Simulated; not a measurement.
The hassium ion Hs3+, 105 electrons, occupied as [Rn] 5f14 6d3 7s1 7d1 (not the ground configuration). All-electron calculation, scalar-relativistic Kohn-Sham, r2SCAN, spin-unpolarised, spherical densities, finite nucleus; meta-GGA in the generalised Kohn-Sham scheme; Fermi nuclear charge, rms radius 5.97 fm (estimated from 0.836 A^(1/3) + 0.57 fm). Program: a radial shooting solver on a logarithmic mesh with Libxc functionals.

Local quantities along the radius. ELF = 1/(1 + alpha^2) is the electron localisation function; alpha = (tau - tau_W)/tau_unif compares the Pauli kinetic energy density with that of the uniform gas. tau is taken from the large components.

```
   r/bohr * ELF (the largest magnitude, 1, reaches the edge; | marks zero)
 0.001232 |                                                      *
  0.00171 |                                                      *
 0.002374 |                                                      *
 0.003295 |                                                      *
 0.004538 |                                                     *
   0.0063 |                                                  *
 0.008746 |                                       *
  0.01214 |                     *
  0.01672 |                   *
  0.02321 |                                 *
  0.03222 |                                        *
  0.04473 |                              *
  0.06159 |                  *
   0.0855 |                                  *
   0.1187 |                                 *
   0.1648 |                  *
   0.2269 |                                    *
    0.315 |                            *
   0.4373 |                   *
    0.607 |                                  *
   0.8427 |                         *
     1.16 |                           *
    1.611 |                      *
    2.236 |          *
    3.104 | *
    4.275 | *
    5.935 |*
    8.238 *
```

On this mesh the ELF has minima near r = 0.014, 0.062, 0.16, 0.37 bohr, which separate the shells, and maxima near 0.032 (0.75), 0.10 (0.70), 0.27 (0.69), 0.61 (0.64), 1.2 (0.50).

Timing: the run behind this took 0.19 s of wall time on one thread (processor not recorded).
